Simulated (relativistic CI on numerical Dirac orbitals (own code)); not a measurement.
## Judd-Ofelt analysis for Es⁴⁺

Method of calculation: Dirac-Coulomb-Breit CI, KLI orbitals optimised for each configuration, model QED (radiative potential, 1s self-energy scaled to tabulated hydrogen-like ionisation energies), valence Slater integrals scaled by 0.75 (own radial code, finite nucleus).

Configuration 5f9 alone, in intermediate coupling. Take Ω₂ = 1.34, Ω₄ = 1.97, Ω₆ = 1.64 (10⁻²⁰ cm²) and refractive index n = 1.48 as given. A_ED = 64π⁴e²ν³ n(n² + 2)²/[27h(2J + 1)] Σ Ω_λ |U^λ|², in Gaussian units with ν in cm⁻¹, and A_MD is n³ times the free-ion magnetic-dipole rate; a dash marks a rate that is forbidden or under 2 % of the level's free-ion decay.

Emitting level 6H°_13/2 at 9784 cm⁻¹ (radiative decay alone: multiphonon quenching in a host is left out, and the level can lie too high or too low):

| To | ν (cm⁻¹) | U² squared | U⁴ squared | U⁶ squared | Free-ion A(M1) (s⁻¹) |
| --- | --- | --- | --- | --- | --- |
| 6H°_15/2 | 9784 | 0.1908 | 0.3488 | 0.4613 | 39.8 |
| 4F°_9/2 | 2759 | 0.1579 | 0.0206 | 0.2931 | - |
| 6F°_11/2 | 2123 | 0.0000 | 0.5378 | 0.2246 | - |

(1) Give the rates, branching ratios and the radiative lifetime.

## Answers

(1) The rates are:

```csv
To,λ (nm),A_ED (s⁻¹),A_MD (s⁻¹),β (%)
6H°_15/2,1022,238,129,98.8
4F°_9/2,3624,2.3,0,0.6
6F°_11/2,4711,2.04,0,0.5
```

τ_rad = 2.70e-03 s. Computed level positions enter as ν³, so measured ones would change the rates. For the strongest line (1022 nm) and an assumed effective width Δλ = 31 nm (300 cm⁻¹), the Füchtbauer-Ladenburg formula σ = λ⁴A/(8πcn²Δλ) gives a peak emission cross-section of 0.77 × 10⁻²⁰ cm².

Time and hardware: the run behind this took 0.15 s (wall time) on one thread (processor not recorded).
